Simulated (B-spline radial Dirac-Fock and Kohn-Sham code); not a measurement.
How the binding energies of Pa⁶⁵⁺ add up

System: Pa⁶⁵⁺, configuration [Ar] 3d8; nuclear rms radius 5.6995 fm (A = 231).

These are calculated numbers from an atomic code on a B-spline grid; the model is Dirac-Fock (average of configuration) total-energy differences with a finite nucleus, the Breit interaction including its frequency dependence, and self-energy and vacuum-polarisation corrections. Correlation energy is missing from these numbers. Energies are counted from the vacuum level.

All terms are in eV, carry their sign (relaxation lowers the binding energy) and add up to the binding energy; ⟨r⟩ is the mean radius of the orbital in the initial state.

| subshell | −ε (Koopmans) | relaxation | Gaunt | retardation | self-energy | vacuum polarisation | binding energy | ⟨r⟩ (bohr) |
| --- | --- | --- | --- | --- | --- | --- | --- | --- |
| K (1s) | 117870.0 | -54.04 | -508.24 | 48.33 | -327.05 | 80.38 | 117109.4 | 0.014 |
| L1 (2s) | 25615.0 | -17.98 | -62.77 | 4.81 | -53.65 | 12.66 | 25498.1 | 0.057 |
| L2 (2p1/2) | 24848.5 | -22.52 | -104.53 | 9.76 | -4.71 | 1.46 | 24728.0 | 0.046 |
| L3 (2p3/2) | 21189.5 | -17.91 | -66.78 | 15.58 | -5.19 | -0.33 | 21114.9 | 0.056 |
| M1 (3s) | 9434.0 | -2.70 | -14.67 | 1.31 | -13.51 | 3.15 | 9407.6 | 0.145 |
| M2 (3p1/2) | 9102.1 | -3.39 | -23.69 | 2.08 | -1.70 | 0.43 | 9075.8 | 0.136 |
| M3 (3p3/2) | 8195.6 | -2.49 | -15.16 | 3.75 | -1.65 | -0.08 | 8179.9 | 0.152 |
| M4,5 (3d) | 7605.9 | -3.49 | -9.47 | 1.40 | 0.30 | -0.09 | 7594.6 | 0.136 |

For the deepest level, K (1s), the Breit terms make up -0.393 % of the binding energy, QED -0.211 % and orbital relaxation -0.046 %.

Spin-orbit splittings: 2p 3613.1 eV, 3p 895.9 eV.

Going to the tabulated ground configuration of the next ion removes an electron from M4,5 (3d), computed at 7594.6 eV. NIST lists 7510 ± 30 eV as the ionisation energy of this species (theoretical), -84.58 eV from the computed value. Where a p, d or f shell is open in either ion the computed value averages over both j values and all terms, while the table refers to the lowest levels; that difference holds spin-orbit splitting (largest in heavy or highly charged ions), term energies where several electrons share open shells, and correlation, and it can reach 10 % or more.
